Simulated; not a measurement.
The numbers below are computed, except where a source is named.
Correlation energies from several functionals, in hartree. Species: Bi3+ [Hg]; Rb [Kr] 5s1; Mg+ [Ne] 3s1; Sb [Kr] 4d10 5s2 5p3; Cn [Rn] 5f14 6d10 7s2. Code: a radial shooting solver on a logarithmic mesh with Libxc functionals. Model: non-relativistic Kohn-Sham, LDA (Slater exchange, Perdew-Wang correlation), spin-polarised, spherical densities, point nucleus. Every spin shell is full or empty, so the densities are truly spherical. Functionals are evaluated on that one density, not self-consistently.

functional,Bi3+,Rb,Mg+,Sb,Cn
PW92,-8.5231,-3.3448,-0.84139,-4.8336,-12.205
VWN5,-8.5576,-3.3599,-0.84569,-4.8551,-12.251
PZ,-8.5311,-3.3428,-0.83823,-4.8305,-12.223
Chachiyo,-8.4329,-3.2971,-0.82560,-4.7689,-12.085
PBE,-5.0113,-1.7976,-0.38144,-2.7012,-7.4196
LYP,-4.4179,-1.7835,-0.42840,-2.5549,-6.2583
TPSS,-5.0096,-1.7994,-0.38288,-2.7015,-7.4146
revTPSS,-5.0492,-1.8268,-0.39330,-2.7351,-7.4666
r2SCAN,-5.0562,-1.8146,-0.38268,-2.7184,-7.4781
B95,-6.2498,-2.1626,-0.44131,-3.2832,-9.2866

Run times: 5 timed runs behind this took 0.13 to 0.39 s of wall time each (median 0.25 s), on one thread (processor not recorded).
